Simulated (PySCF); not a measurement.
HBClFS, singlet, at a GFN2-xTB geometry; LC-WPBE/6-31G, TDA (PySCF).

This input is right and runs as meant.

PySCF was given this input:
```python
from pyscf import gto, scf, dft, tdscf

mol = gto.M(
    atom='''
B     0.063640    0.315376   -0.024141
Cl   -1.540658   -0.035747   -0.517427
F     0.474086    1.577062   -0.067854
S     1.211370   -0.940813    0.547327
H     2.224294   -0.109737    0.770419
''',
    basis='6-31g',
    charge=0,
    spin=0,
    verbose=4,
)

mf = dft.RKS(mol)
mf.xc = 'lc_wpbe'
mf.kernel()
td = mf.TDA()
td.nstates = 5
td.kernel()
td.analyze()
```

It converges to -983.36039 Eh.

Edit:
```diff
 td.nstates = 5
+td.max_cycle = 1
 td.kernel()
```

Problem. What happens when this is run?

Solution. td.max_cycle is too small. The run doesn't converge: `TD-SCF states [0, 1, 2, 3, 4] not converged.`.

Edit:
```diff
 td = mf.TDA()
-td.nstates = 5
+td.nstate = 5
 td.kernel()
```

Problem. Predict the outcome of the edited job.

Solution. td.nstate is no attribute, so the default of three states ran. The run ends without an error and gives excitation energies of 7.47, 7.76, 7.89 eV, where the correct input gives 7.47, 7.76, 7.89, 8.07, 9.18 eV.

Edit:
```diff
 mf.xc = 'lc_wpbe'
+mf.max_cycle = 2
 mf.kernel()
```

Problem. What does the program do after this edit?

Solution. The response ran on an unconverged SCF. The run doesn't converge: `WARN: Ground state SCF is not converged`.
